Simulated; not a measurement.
The same path of ClH7OSi3 (12 atoms, charge 0, multiplicity 1) was run 3 times with different band settings. Lost on the way: Si2–H8. Made: O1–H8.

These are results of RKS B3LYP-D4/STO-3G, not measurements.

Relaxed end points:

```xyz
12
Properties=species:S:1:pos:R:3
O -1.564 2.346 1.381
Si -0.835 0.788 1.257
Si 0.182 0.373 -0.732
Si 1.214 -1.639 -0.724
Cl 2.099 -2.050 -2.607
H -2.325 2.320 0.695
H 0.138 0.753 2.325
H -1.806 -0.265 1.506
H 1.164 1.390 -1.036
H -0.784 0.381 -1.809
H 0.304 -2.736 -0.468
H 2.289 -1.717 0.244
```

```xyz
12
Properties=species:S:1:pos:R:3
O -1.276 1.998 1.301
Si -1.508 0.024 1.108
Si -0.121 0.049 -0.757
Si 1.351 -1.665 -0.811
Cl 2.530 -1.687 -2.587
H -2.081 2.460 0.882
H -0.330 -0.102 2.008
H -1.397 2.242 2.282
H 0.687 1.251 -0.863
H -0.827 -0.012 -2.021
H 0.729 -2.974 -0.775
H 2.319 -1.639 0.266
```

Common settings: movable images 5; climbing image yes; optimiser quadratic models (default); force threshold 0.05 eV/Å; iteration limit 60; end points relaxed.

| run | spring | start path |
| --- | --- | --- |
| 1 | 5.0 eV/Å² | through a guess of the saddle point |
| 2 | 5.0 eV/Å² | straight line |
| 3 | 2.0 to 10.0 eV/Å², energy-weighted | through a guess of the saddle point |

(1) What does each run give, and how far can it be trusted?

Results:

(1) Run 1: converged after 14 iterations, highest image 3.351 eV above the first end. Neighbouring images differ by up to 2.9 eV, so the band resolves the path poorly. A vibrational analysis at the climbing image gives one clearly imaginary mode, 1250i cm⁻¹: a first-order saddle point.
Run 2: converged after 16 iterations, highest image 3.347 eV above the first end. Neighbouring images differ by up to 2.7 eV, so the band resolves the path poorly. The order of the point at the top wasn't checked.
Run 3: converged after 18 iterations, highest image 3.351 eV above the first end. Neighbouring images differ by up to 2.3 eV, so the band resolves the path poorly. Another band between the same ends (5 images) ends at a top of the same energy, where a vibrational analysis finds 1 clearly imaginary mode.
The orbitals stay closed-shell, which can raise the energy where a bond breaks towards radicals; this wasn't checked here. Limits of this set-up: minimal basis.

Wall-clock times: B3LYP-D4/STO-3G relaxation (2 runs, 12 atoms), 48 s to 1.8 min each; B3LYP-D4/STO-3G vibrational analysis, 2.7 min; B3LYP-D4/STO-3G path search (3 runs, 12 atoms), 4.3 to 5 min each. They ran on one thread of Intel Xeon at 2.7 GHz. Launch command: `dft run input.yaml --threads 1 --pin off --max-ram 2048MiB --backend cpu --events-out ev --progress --plain --runs-dir out`. Each time covers all that its run computed. The hosts were shared, and the program was a development build.
